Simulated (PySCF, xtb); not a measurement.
C5H6O2, SMILES O=CCC1=COC1.

GFN2-xTB run with xtb at its own geometry gives an orbital gap of 3.18 eV and a dipole moment of 2.00 D.

Coordinates come from a PBE0-D3(BJ)/def2-SVP optimisation. This is a generated structure with no PubChem entry under its InChIKey; it may be hypothetical. One conformer was computed; it need not be the lowest.

Task: What does PBE/def2-TZVP in PySCF give? (Estimate from the structure and the level; the computed values follow.)

Result: gap 3.33 eV (levels -5.40 and -2.08 eV), dipole 1.89 D.
